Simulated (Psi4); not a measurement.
MP2, SCS-MP2 and SOS-MP2 from spin components

System: C₄H₁₁AlO (SMILES C[CH2][Al]([CH3])[O]C), singlet, geometry from GFN2-xTB (such geometries of metal compounds can be far from the true shape). Level: MP2/def2-SVPD in Psi4. Sums are taken with unrounded values, so a last digit can differ.

Psi4 was given this input:
```
memory 2 GB

molecule {
0 1
Al   -0.10043508    0.04054885    0.24335372
C    -0.36348734    0.11158302    2.22419131
H    -1.22207503   -0.49148511    2.53323179
H    -0.57064804    1.13110402    2.56182132
H     0.50203244   -0.24537004    2.78373424
C     1.57650163   -0.58892250   -0.68258132
C     2.68464689   -1.06610407    0.26168525
H     1.97198076    0.21616049   -1.31765071
H     1.32929631   -1.39987174   -1.38195940
H     2.34178040   -1.90265449    0.86784812
H     2.98565987   -0.26824982    0.93818565
H     3.56613364   -1.38930018   -0.29423960
O    -1.33782861    0.53141069   -0.73806703
C    -2.38208239    0.94407947   -1.56668610
H    -2.45946520    0.28224653   -2.43288892
H    -3.32800871    0.92161580   -1.01971897
H    -2.20187421    1.96356833   -1.91708071
}

set {
  basis def2-svpd
  freeze_core true
}

energy('mp2')
print_variables()
```

It gave an SCF energy of -474.469842 Eh, a same-spin correlation energy of -0.199562 Eh and an opposite-spin one of -0.665650 Eh.

Question: Work out the MP2, SCS-MP2 (6/5 and 1/3) and SOS-MP2 (1.3 and 0) correlation and total energies.

Answer: MP2: -0.665650 + (-0.199562) = -0.865212 Eh, total -475.335054 Eh, as the program printed. SCS-MP2: 1.2 × (-0.665650) + (-0.199562)/3 = -0.865301 Eh, total -475.335142 Eh. SOS-MP2: 1.3 × (-0.665650) = -0.865345 Eh, total -475.335187 Eh. Opposite spins carry 77 % of the MP2 correlation; same-spin pairs are already kept apart by exchange.
